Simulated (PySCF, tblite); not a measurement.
Isomers of C7H4ClFO, one GFN2-xTB conformer each. Single-point energies are computed at PBE0/pcSseg-1 (PySCF, gas phase, no added dispersion term), electronic only.

Question: Rank them by PBE0/pcSseg-1 energy, lowest first (kJ/mol).
A. `[O:1]=[C:2]([Cl:3])[c:4]1[cH:5][cH:6][cH:7][c:8]([F:9])[cH:10]1` with O1–C2–C4–C5 0°
B. `[O:1]=[C:2]([F:3])[c:4]1[cH:5][cH:6][cH:7][c:8]([Cl:9])[cH:10]1` with O1–C2–C4–C5 0°

Answer: B (0.0), A (32.8).

GFN2-xTB itself gives, in the same order: 0.0, 12.5. Both levels put the same isomer lowest.

Which frontier levels, dipoles and rotational constants go with these structures?

```csv
SMILES,"HOMO (eV, PBE0/pcSseg-1)",LUMO (eV),dipole (D),"A, B, C (MHz)"
O=C(F)c1cccc(Cl)c1,-7.83,-2.30,3.22,"2198, 711.1, 537.3"
O=C(Cl)c1cccc(F)c1,-7.96,-2.47,3.13,"2063, 774.5, 563.1"
```

What happens when harmonic zero-point energies from GFN2-xTB frequencies are added?

| SMILES | ZPE (kJ/mol) | electronic (kJ/mol) | with ZPE (kJ/mol) |
| --- | --- | --- | --- |
| O=C(F)c1cccc(Cl)c1 | 234.6 | 0.0 | 0.0 |
| O=C(Cl)c1cccc(F)c1 | 234.5 | 32.8 | 32.7 |

The zero-point energies span 0.1 kJ/mol. The order is unchanged.

Wall time of the runs with 14 atoms in the input, where recorded: PBE0/pcSseg-1 NMR shielding in PySCF (2 runs), 42 to 55 s each. They ran on one thread of Arm Neoverse N1 (where recorded). Some hosts were shared, so the times are rough.
